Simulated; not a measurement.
Basis-set extrapolation for CH$_{5}$FOSSi (`C[Si](O)(F)S`) (PBE0-D4/def2-TZVP geometry, frozen core). Multiplicity 1, RHF reference.

```
                      def2-TZVPP   def2-QZVPP
                 HF  -901.844513  -901.875542
    MP2 correlation    -0.961554    -1.043149
CCSD(T) correlation    -1.036194      not run
```

Energies in hartree. Use E(X) = E(∞) + A·exp(−7.88·√X) for Hartree–Fock and E(X) = E(∞) + B·X^(−2.97) for correlation, with X = 3 and 4, and add CCSD(T) minus MP2 of the smaller set to the MP2 limit.

Question: What is the CCSD(T) energy at the basis-set limit?

Answer: HF limit: -901.875542 + (-0.031029) × 0.13774 = -901.87982. MP2 limit: -1.043149 + (-0.081595) × 0.74074 = -1.10359. Higher-order term: -1.036194 − (-0.961554) = -0.07464. Total: -903.05805 hartree, 465.6 kJ/mol below CCSD(T)/def2-TZVPP.

Wall times of runs on this molecule (10 atoms): PBE0-D4/def2-TZVPP single point, 3.1 s; CCSD(T)/def2-TZVPP single point, 2.5 min. They ran on 4 threads of Arm Neoverse V1. The hosts were shared, and the program was a development build.
